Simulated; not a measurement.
Reactions of H$_{5}$OSbSi, SMILES `[OH][SbH][SiH3]`.

Isolated molecules relaxed with PBE0-D4/def2-TZVP; ΔE leaves out vibrations. CBS: MP2 limit from def2 TZ/QZ plus the TZ coupled-cluster correction, frozen cores. This one scheme is used for every species. def2 core potentials past Kr. For Br, Sb, Sn outer-core shells are correlated without core-valence functions, which leaves a few kJ/mol of doubt a bond. Scalar relativity is left out up to krypton. One conformer a species, not always the lowest.

| reaction | CCSD/CBS(def2) (kJ/mol) | CCSD(T)/CBS(def2) (kJ/mol) |
| --- | --- | --- |
| `[OH][SbH][SiH3]` + `OO` → `O[SiH3]` + `[OH][SbH][OH]` | -435 | -430 |
| `[OH][SbH][SiH3]` + `[CH3][SnH2][SiH2]O` → `[CH3][SbH][SiH3]` + `O[SiH2][SnH2][OH]` | -17 | -17 |
| `[OH][SbH][SiH3]` + `C=N[SiH2]N` → `C=N[SiH2]N[SiH3]` + `[OH][SbH2]` | -25 | -23 |
| `[OH][SbH][SiH3]` + `CCO[Si](C)(F)F` → `CC[O][SbH][SiH3]` + `C[Si](O)(F)F` | -2 | -3 |
| `[OH][SbH][SiH3]` + `CCCCBr` → `C[CH2][SbH][OH]` + `[SiH3]CCBr` | 16 | 14 |
| `[OH][SbH][SiH3]` + `C[SiH](O)O` → `C[SiH](O)O[SiH3]` + `[OH][SbH2]` | -76 | -73 |
| `[OH][SbH][SiH3]` + `NB(O)O[SiH3]` → `NB(O[SiH3])O[SiH3]` + `[OH][SbH2]` | -60 | -57 |
| `[OH][SbH][SiH3]` + `O[SiH](F)[SiH2][SiH3]` → `[SiH3][SbH][SiH3]` + `O[SiH2][SiH](O)F` | -128 | -125 |
| `[OH][SbH][SiH3]` + `CBF` → `[F][SbH][SiH3]` + `CBO` | -26 | -25 |
| `[OH][SbH][SiH3]` + `O[SiH2][SiH2]O` → `O[SiH2][SiH2]O[SiH3]` + `[OH][SbH2]` | -74 | -71 |

Largest T1 diagnostic: 0.015, for `[OH][SbH][OH]`.

Wall-clock times of runs on species here (4 to 15 atoms): PBE0-D4/def2-TZVP relaxation (28 runs), 6 s to 3.7 min each on 2 to 4 threads, plus one NVIDIA H100 GPU for 5 of the runs; PBE0-D4/def2-TZVP vibrational analysis (22 runs), 4 s to 4 min each on 2 to 4 threads, plus one NVIDIA H100 GPU for one of the runs. They ran on various AMD EPYC, Arm Neoverse and Intel Xeon processors (where recorded). Some hosts and some GPUs were shared, and the program was a development build.
